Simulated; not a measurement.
```yaml
crystal:
  periodic: [false, false, false]
  atoms:
    - {symbol: Cs, position_ang: [-1.687126, -1.680181, -5.058567]}
    - {symbol: Cl, position_ang: [-1.687233, -1.681885, -1.709725]}
    - {symbol: Cs, position_ang: [-1.744836, -1.741136, 1.689269]}
    - {symbol: Cl, position_ang: [-1.621192, -1.620192, 5.042927]}
    - {symbol: Cl, position_ang: [-1.623529, 1.624158, -5.040938]}
    - {symbol: Cs, position_ang: [-1.742615, 1.745622, -1.687080]}
    - {symbol: Cl, position_ang: [-1.680848, 1.686280, 1.711891]}
    - {symbol: Cs, position_ang: [-1.676413, 1.684330, 5.060733]}
    - {symbol: Cl, position_ang: [1.617420, -1.624812, -5.042732]}
    - {symbol: Cs, position_ang: [1.740178, -1.745926, -1.689027]}
    - {symbol: Cl, position_ang: [1.682761, -1.685726, 1.709829]}
    - {symbol: Cs, position_ang: [1.683134, -1.683874, 5.058582]}
    - {symbol: Cs, position_ang: [1.680950, 1.679516, -5.060735]}
    - {symbol: Cl, position_ang: [1.684674, 1.681538, -1.711968]}
    - {symbol: Cs, position_ang: [1.746805, 1.741645, 1.686848]}
    - {symbol: Cl, position_ang: [1.627889, 1.620654, 5.040693]}
basis:
  gaussian: {orbitals: def2-TZVP, initial_orbitals: start.molden}
total_charge: -1
magnetization: {spin_polarized: true, initial_magnetization: 1}
hamiltonian: {xc: pbe0, dispersion: d4}
scf: {omitted_lower_state_checks: [starts]}
output: {orbitals: {seedname: orbitals}}
```

The file start.molden holds the orbitals of an earlier run on this structure, at another level or in another basis.

```sh
$ dft run in.yaml --threads 4 --pin off --events-out ev --progress --plain --max-ram 6963MiB
```

Q: Does this run fit into the memory that it is given?

A: No. It has 528 basis functions, and the program plans for 12 GiB where 7 GiB are given.

The PBE0-D4/def2-TZVP single point behind this (16 atoms in its input) lasted 21 s of wall time on 4 threads of Arm Neoverse V1. The host was shared, so the time is rough. The program was a development build.
